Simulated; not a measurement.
Reaction (substitution at a C–Te bond): `FC1([TeH])CO1` + HCl → `FC1(Cl)CO1` + H₂Te

Gas-phase electronic energies from the program, PBE0-D4/def2-TZVP geometries. CCSD(T)/CBS is the MP2 limit (def2-TZVPP, def2-QZVPP) plus CCSD(T) − MP2 in def2-TZVPP, frozen cores. This one scheme is used for every species. Functionals use def2-TZVPP. Elements past krypton have def2 core potentials. For Te outer-core shells are correlated without core-valence functions, which leaves a few kJ/mol of doubt a bond.

Question: Is it downhill or uphill in electronic energy at CCSD(T)/CBS, and by how much? (An estimate is asked.)

Answer: The calculation gave: Uphill: ΔE = +0.19 eV.

Question: What do these levels give: BLYP-D4, r2SCAN-D4, PBE-QIDH, r2SCAN, CCSD/def2-TZVPP, CCSD(T)/def2-TZVPP? (An estimate is asked.)

Answer: the program gave: BLYP-D4 0.16, r2SCAN-D4 0.09, PBE-QIDH 0.10, r2SCAN 0.08, CCSD/def2-TZVPP 0.12, CCSD(T)/def2-TZVPP 0.14 eV.

Largest T1 diagnostic among the species: 0.012.

In def2-TZVPP, CCSD(T) changes the Hartree–Fock value by +0.16 eV (the triples alone add +0.02 eV) and MP2 changes it by +0.20 eV. Leaving LDA and LC-ωPBE aside and taking each functional with its dispersion term where it has one, the values, not all of them listed here, spread over 0.10 eV, from B97M-V to BLYP-D4. LDA lies −0.05 eV from PBE without D4.

Wall-clock times of runs on species here (2 to 8 atoms): BLYP-D4/def2-TZVPP single point (4 runs), 0.2 to 2.1 s each; r2SCAN-D4/def2-TZVPP single point (4 runs), 0.6 to 5.5 s each; PBE0-D4/def2-TZVP relaxation (4 runs), 0.65 to 38 s each; PBE0-D4/def2-TZVP vibrational analysis (4 runs), 1.5 s to 2 min each. They ran on 2 to 4 threads of Arm Neoverse V1 (where recorded). Some hosts were shared with other jobs. The program was a development build.
